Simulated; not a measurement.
Geometry (Å), basis cc-pVDZ:
```xyz
3

Ga     0.00000     0.00000     0.00000
H      0.00000     0.00000     1.52926
H      0.00000     0.00000    -1.52926
```

Output of a run of the program:

```
Functional definition: HF
integrals: 0.01 GiB planned
697 factors; integrals over basis functions are off by at most 2.5e-7 eV
mean field: 0.10 GiB planned
mean field evaluation 1: about -52356.7944 eV, gradient 6.7e0 eV
mean field evaluation 2: about -52356.7972 eV, gradient 6.7e0 eV
mean field evaluation 4: about -52357.0573 eV, gradient 1.5e-1 eV
mean field evaluation 8: about -52357.0576 eV, gradient 6.4e-6 eV
mean field -52357.05759785 eV, -1924.0863778327 hartree, gradient 6.4e-6 eV, S^2 0.000000; 0 other end points of the search recorded, 0 dependent functions left out
14 core orbitals not correlated
reference -52357.05759785 eV, -1924.0863778327 hartree; 2, 2 occupied and 21, 21 virtual orbitals, 697 factors
second order -1.33306462 eV of doubles, -0.00000000 eV of singles
coupled cluster: 0.05 GiB planned
cycle   1  -1.64458825 eV  change   -3.1e-1 eV  update   4.6e-2
cycle   2  -1.79855609 eV  change   -1.5e-1 eV  update   1.9e-2
cycle   3  -1.80870007 eV  change   -1.0e-2 eV  update   5.8e-3
cycle   4  -1.81110288 eV  change   -2.4e-3 eV  update   2.0e-3
cycle   5  -1.81087353 eV  change    2.3e-4 eV  update   5.6e-4
cycle   6  -1.81079657 eV  change    7.7e-5 eV  update   1.3e-4
cycle   7  -1.81083450 eV  change   -3.8e-5 eV  update   2.5e-5
cycle   8  -1.81083780 eV  change   -3.3e-6 eV  update   6.0e-6
cycle   9  -1.81083558 eV  change    2.2e-6 eV  update   1.1e-6
cycle  10  -1.81083569 eV  change   -1.2e-7 eV  update   2.5e-7
Total energy: -52358.86843354 eV, -1924.1529248170 hartree
```

Q: Write an input that produces this run.

A: One answer among several that fit: 
Input:
```yaml
crystal:
  periodic: [false, false, false]
  atoms:
    - {symbol: Ga, position_ang: [0.00000000, 0.00000000, 0.00000000]}
    - {symbol: H, position_ang: [0.00000000, 0.00000000, 1.52926202]}
    - {symbol: H, position_ang: [-0.00000000, -0.00000000, -1.52926202]}
basis:
  gaussian:
    orbitals: cc-pVDZ
total_charge: 1
magnetization: {spin_polarized: false}
correlation: {method: ccsdt, electrons: outside_noble_gas}
```
